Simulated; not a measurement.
Reactions of C$_{3}$H$_{4}$ClFSi, SMILES `C#C[Si](C)(F)Cl`.

Calculated with an electronic-structure code (gas phase, PBE0-D4/def2-TZVP geometries, no zero-point term in ΔE). CCSD(T)/CBS is the MP2 limit (def2-TZVPP, def2-QZVPP) plus CCSD(T) − MP2 in def2-TZVPP, frozen cores. This one scheme is used for every species. Functionals use def2-TZVPP. No spin–orbit coupling; open shells (•) take unrestricted orbitals. For Br, V outer-core shells are correlated without core-valence functions, which leaves a few kJ/mol of doubt a bond. Scalar relativity is left out up to krypton. Each species was taken in one conformer, which may not be the lowest.

| reaction | r2SCAN-D4 (kJ/mol) | B97M-V (kJ/mol) | PBE0-D4 (kJ/mol) | CCSD(T)/CBS(def2) (kJ/mol) |
| --- | --- | --- | --- | --- |
| `C#C[Si](C)(F)Cl` → `F[Si]Cl` + `C#CC` | 232 | 220 | 219 | 222 |
| `C#C[Si](C)(F)Cl` + H–F → `C[Si](F)(F)Cl` + `C#C` | -117 | -119 | -107 | -112 |
| `C#C[Si](C)(F)Cl` + `CC=N` → `C/C=N/C` + `C#C[SiH](F)Cl` | 74 | 75 | 72 | 73 |
| `C#C[Si](C)(F)Cl` → `C#C[SiH](F)Cl` + `[CH2]` (triplet) | 476 | 499 | 494 | 494 |
| `C#C[Si](C)(F)Cl` + H₂ → `C#C[SiH](F)Cl` + CH₄ | -6 | -11 | -8 | -9 |
| `C#C[Si](C)(F)Cl` + `[O]=[V]([OH])([OH])[F]` → `C[O][V](=[O])([OH])[F]` + `C#C[SiH](F)Cl` | 99 | 99 | 100 | 97 |
| `C#C[Si](C)(F)Cl` → `[CH3]`• + `C#C[Si](F)Cl`• | 390 | 417 | 408 | 426 |
| `C#C[Si](C)(F)Cl` + NH₃ → `C[Si](N)(F)Cl` + `C#C` | -28 | -25 | -28 | -30 |
| `C#C[Si](C)(F)Cl` + H–F → `C#C[Si](F)(F)Cl` + CH₄ | -145 | -152 | -131 | -138 |
| `C#C[Si](C)(F)Cl` + HBr → `C[Si](F)(Cl)Br` + `C#C` | -56 | -51 | -57 | -58 |

Largest T1 diagnostic: 0.032, for `[O]=[V]([OH])([OH])[F]`, so its coupled-cluster energy is less sure.

Wall-clock times of runs on species here (2 to 11 atoms): PBE0-D4/def2-TZVPP single point (21 runs), 0.05 to 4.7 s each on 2 to 4 threads, plus one NVIDIA H100 GPU for one of the runs; PBE0-D4/def2-TZVP vibrational analysis (21 runs), 0.15 s to 3.4 min each on 2 to 4 threads, plus one NVIDIA H100 GPU for one of the runs. They ran on various AMD EPYC, Arm Neoverse and Intel Xeon processors (where recorded). Some hosts and some GPUs were shared, and the program was a development build.
